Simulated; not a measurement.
All-electron atom: Po in [Hg] 6p4. Calculated with a radial shooting solver on a logarithmic mesh with Libxc functionals: scalar-relativistic Kohn-Sham, PBE, spin-polarised, spherical densities, point nucleus; open shells are filled with parallel spins first (spin-orbit coupling, left out, can overturn this in heavy ions).

Unscreened Slater integrals over Kohn-Sham orbitals (hartree). They are taken over the spin-up orbitals.

F0(6p,6p): 0.32320
F2(6p,6p): 0.17246
F0(6p,6s): 0.36567
G1(6p,6s): 0.21723
F0(6p,5d): 0.40503
F2(6p,5d): 0.11899
G1(6p,5d): 0.042440
G3(6p,5d): 0.036291
F0(6s,6s): 0.43699
F0(6s,5d): 0.52088
G2(6s,5d): 0.10222
F0(5d,5d): 0.76643
F2(5d,5d): 0.40187
F4(5d,5d): 0.26942

Derived for the open shells (J is the average intra-shell exchange parameter used in DFT+U). 6p: J = F2/5 = 0.03449 hartree.

Cost: the calculation behind this took 0.32 s of wall time on one thread (processor not recorded).
